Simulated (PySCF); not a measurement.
Intended: H7Si3, charge +1, singlet, geometry from GFN2-xTB (a state made from the parent by changing its charge), M06/cc-pVDZ in PySCF.

Here is a job for PySCF.
```python
from pyscf import gto, scf, dft

mol = gto.M(
    atom='''
Si    1.99021143    0.48810223   -0.27569413
Si    0.02973324   -0.83196335   -0.18771791
Si   -1.95702212    0.31208490    0.45284327
H     3.42755488    0.24164392   -0.08415758
H     2.00307832    1.91755025   -0.60949375
H     0.09035199   -1.37894484   -1.55796462
H     0.50634798   -1.92392707    0.68489403
H    -3.04730110   -0.65603819    0.44410341
H    -2.15722693    1.38834973   -0.51630882
H    -1.70372071    0.85623309    1.78689012
''',
    basis='cc-pvdz',
    charge=1,
    verbose=4,
    spin=1,
)

mf = dft.RKS(mol)
mf.xc = 'm06'
mf.kernel()
```

What the program printed (banner, timings and long lists left out):

```
Traceback (most recent call last):
  File "input.py", line 3, in <module>
  File "site-packages/pyscf/gto/mole.py", line 119, in M
  File "site-packages/pyscf/gto/mole.py", line 2604, in build
  File "site-packages/pyscf/gto/mole.py", line 2392, in nelec
RuntimeError: Electron number 48 and spin 1 are not consistent
Note mol.spin = 2S = Nalpha - Nbeta, not 2S+1
```

Task: Why isn't this the intended calculation, and what should change?

Result: spin was given the multiplicity 2S+1, but PySCF reads 2S. The program stops before any SCF cycle: `RuntimeError: Electron number 48 and spin 1 are not consistent`. Mend: spin=0.
```diff
     charge=1,
-    spin=1,
 )
```
The mended run converges to -872.30366 Eh.
